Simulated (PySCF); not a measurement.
NICS in one family of compounds.

Probes without a nucleus sit at each ring's centroid and 1 Å off its mean plane on both sides; NICS is minus the shielding there, NICSzz its component along the normal. Level: GIAO PBE0/pcSseg-1 (PySCF, non-relativistic, gas phase) on the GFN2-xTB geometries, one conformer each. Atom numbers follow the mapped SMILES.

Problem. Order these rings by mean NICS(1)zz, lowest (most negative) first (ppm).
A. ring C2–C3–P4–C5–O6 in `[SiH3:1][c:2]1[cH:3][p:4][cH:5][o:6]1`
B. ring C2–C3–P4–C5–O6 in `[Cl:1][c:2]1[cH:3][p:4][cH:5][o:6]1`
C. ring C2–C3–P4–C5–O6 in `[CH3:1][c:2]1[cH:3][p:4][cH:5][o:6]1`
D. ring C5–O6–C7–P8–C9 in `[CH3:1][O:2][C:3](=[O:4])[c:5]1[o:6][cH:7][p:8][c:9]1[S:10][CH3:11]`

Solution. A (-28.5), C (-26.0), B (-24.6), D (-22.6).

```tsv
SMILES	ring	NICS(0)	NICS(1)	NICS(1)zz	HOMA	rms pucker (Å)	ring atoms with four or more neighbours
[SiH3]c1cpco1	5-membered ring with O and P; formal bonds all aromatic	-12.1	-11.7	-28.5	0.52	0.00	0
Cc1cpco1	5-membered ring with O and P; formal bonds all aromatic	-11.5	-10.9	-26.0	0.49	0.00	0
Clc1cpco1	5-membered ring with O and P; formal bonds all aromatic	-11.6	-10.5	-24.6	0.49	0.00	0
COC(=O)c1ocpc1SC	5-membered ring with O and P; formal bonds all aromatic	-10.4	-10.4	-22.6	0.50	0.00	0
```

NICS(0) gives another order. The isotropic NICS(1) gives the same order. HOMA uses Krygowski's 1993 parameters. NICS(1) and NICS(1)zz are means over the two faces.

Timing: 4 timed runs behind this (PBE0/pcSseg-1 NMR shielding; inputs of 8 to 18 atoms) needed 9.6 s to 3.1 min of wall time each, on one thread of Arm Neoverse N1 or Arm Neoverse V1 (where recorded). Some hosts were shared with other jobs.
